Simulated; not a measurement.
Start from `C=C(F)BS` and change one atom or group to get `C=C(F)[SiH2][AlH2]`.

PBE0-D4/def2-TZVP geometries, multiplicity 1. Each molecule was computed in one conformer, which needn't be the lowest.

| property | `C=C(F)BS` |
| --- | --- |
| size of the dipole moment (ωB97M-V/def2-TZVPP) / D | 1.86 |
| LUMO energy (B3LYP/def2-TZVPP) / eV | -2.09 |
| HOMO energy (PBE/def2-TZVPP) / eV | -6.61 |
| HOMO–LUMO gap (B3LYP/def2-TZVPP) / eV | 5.43 |
| size of the dipole moment (PBE/def2-TZVPP) / D | 1.63 |
| HOMO–LUMO gap (PBE/def2-TZVPP) / eV | 3.82 |

(1) Give the same properties after the change, and the shifts. (Best estimate.)

Answers

(1) The calculation gave: 
```
                                          property  `C=C(F)[SiH2][AlH2]`  shift
size of the dipole moment (ωB97M-V/def2-TZVPP) / D                  1.67  -0.19
               LUMO energy (B3LYP/def2-TZVPP) / eV                 -2.44  -0.35
                 HOMO energy (PBE/def2-TZVPP) / eV                 -6.51   0.10
             HOMO–LUMO gap (B3LYP/def2-TZVPP) / eV                  5.04  -0.39
    size of the dipole moment (PBE/def2-TZVPP) / D                  1.40  -0.23
               HOMO–LUMO gap (PBE/def2-TZVPP) / eV                  3.50  -0.32
```

Dipoles are sizes alone; their direction can turn.

B3LYP here is the variant with VWN-RPA as its local correlation; programs differ in this.

Positive LUMOs are unbound, so they and the gaps depend on the basis.

Wall-clock times of runs on species here (9 to 11 atoms): PBE0-D4/def2-TZVPP single point (2 runs), 3.2 to 4.3 s each on 2 to 4 threads; B97M-V/def2-TZVPP single point, 12 s on 2 threads; PBE0-D4/def2-TZVP relaxation (2 runs), 39 s to 2.4 min each on 2 to 4 threads; PBE0-D4/def2-TZVP vibrational analysis, 2.9 min on 2 threads. The processor was Arm Neoverse V1. The hosts were shared, and the program was a development build.
